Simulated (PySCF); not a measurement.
Cl₂Zn, triplet, geometry from GFN2-xTB (such geometries of metal compounds can be far from the true shape) (a higher spin typed on purpose: for a closed-shell molecule this is an excited state); HF/STO-3G (PySCF).

A correct input:

PySCF was given this input:
```python
from pyscf import gto, scf

mol = gto.M(
    atom='''
Zn
Cl 1 2.425766
Cl 1 2.425766 2 66.472157
''',
    basis='sto-3g',
    charge=0,
    spin=2,
    verbose=4,
)

mf = scf.UHF(mol)
mf.kernel()
```

It converges to -2666.68321 Eh.

Edit:
```diff
     spin=2,
+    max_memory=4,
 )
```

Question: What happens when this is run?

Answer: max_memory was typed in GB, but PySCF reads MB. The program accepts it and gives the same energy as the correct input, -2666.68321 Eh, so here the slip does no harm.

Edit:
```diff
 Cl 1 2.425766
-Cl 1 2.425766 2 66.472157
+Cl 1 2.425766 1 66.472157
 ''',
```

Question: Predict the outcome of the edited job.

Answer: Row 3 names one atom for both the bond and the angle. The program stops before any SCF cycle: `numpy.linalg.LinAlgError: A singular matrix detected: slice(s) [0] are singular.`.

Edit:
```diff
     basis='sto-3g',
-    charge=0,
+    charge=1,
     spin=2,
```

Question: What does the program do after this edit?

Answer: The charge was typed as 1. The program stops before any SCF cycle: `RuntimeError: Electron number 63 and spin 2 are not consistent`.

Edit:
```diff
     charge=0,
-    spin=2,
+    spin=4,
 )
```

Question: Predict the outcome of the edited job.

Answer: The spin was typed as 4, another state of the same parity. The run ends without an error, but with the wrong result: -2666.58037 Eh against -2666.68321 Eh for the correct input (64.5 kcal/mol). Signs: electrons (alpha, beta) 34, 30 in place of 33, 31; <S^2> 6.01 in place of 2.00.
